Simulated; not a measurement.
The numbers below are computed, except where a source is named.
Species: No46+. Configuration: [Kr] 4d10 4f10. Level of theory: Dirac Kohn-Sham, LB94 model potential, spin-unpolarised, spherical densities, finite nucleus; open shells fill j = l - 1/2 first; Fermi nuclear charge, rms radius 5.9 fm (estimated from 0.836 A^(1/3) + 0.57 fm) (a radial shooting solver on a logarithmic mesh with Libxc functionals).

Spin-orbit splittings of the eigenvalues, e(l+1/2) - e(l-1/2), with zeta = 2 splitting/(2l+1) and mean radii in bohr:

shell  occ.  splitting (eV)  zeta (eV)  <r> j=l-1/2  <r> j=l+1/2
2p        6            6539       4359      0.03793      0.04963
3p        6            1557       1038       0.1162       0.1368
3d       10           295.5      118.2       0.1172       0.1230
4p        6           453.1      302.0       0.2594       0.2952
4d       10           82.72      33.09       0.2852       0.2949
4f       10           24.94      7.125       0.2701       0.2744

Time and hardware: the calculation behind this needed 0.12 s (wall time) on one thread (processor not recorded).
